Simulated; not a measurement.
Species: Cm9+. Configuration: [Xe] 4f14 5d10 5f5.5 6s1.5 6p2 (fractional occupations, a model configuration). Method: Dirac Kohn-Sham, revPBE, spin-unpolarised, spherical densities, finite nucleus; open shells are shared between the two j in proportion to 2j + 1; Fermi nuclear charge, rms radius 5.8153 fm; computed with a radial shooting solver on a logarithmic mesh with Libxc functionals.

Normalised radial functions P(r) = r R(r) (large component), r in bohr:

```
   r/bohr * 5d5/2, o 5f5/2, + 5f7/2 (the largest magnitude, 1.16, reaches the edge; | marks zero, & curves that meet)
 0.001429                             &
   0.0022                             &
 0.003389                             &
 0.005263                             &
 0.008106                             &
  0.01249                             &
  0.01923                             &*
  0.02963                             &  *
  0.04563                             |&     *
  0.07029                             | +o        *
   0.1083                             |     &   *
   0.1668                         *   |           &
   0.2569            *                |           &
   0.3957                            *o+
   0.6144          o+                 |                          *
   0.9464    &                        |                        *
    1.458             +o              |       *
    2.245                         &   |*
    3.459                             &
```

5d5/2: eigenvalue -240.02 eV, 2 radial nodes at r = 0.150, 0.404 bohr, <r> = 0.806 bohr, 90 % of the charge inside 1.16 bohr. 5f5/2: eigenvalue -126.50 eV, 1 radial node at r = 0.396 bohr, <r> = 1.03 bohr, 90 % of the charge inside 1.55 bohr. 5f7/2: eigenvalue -124.67 eV, 1 radial node at r = 0.402 bohr, <r> = 1.05 bohr, 90 % of the charge inside 1.58 bohr.

The run behind this needed 0.16 s of wall time on one thread (processor not recorded).
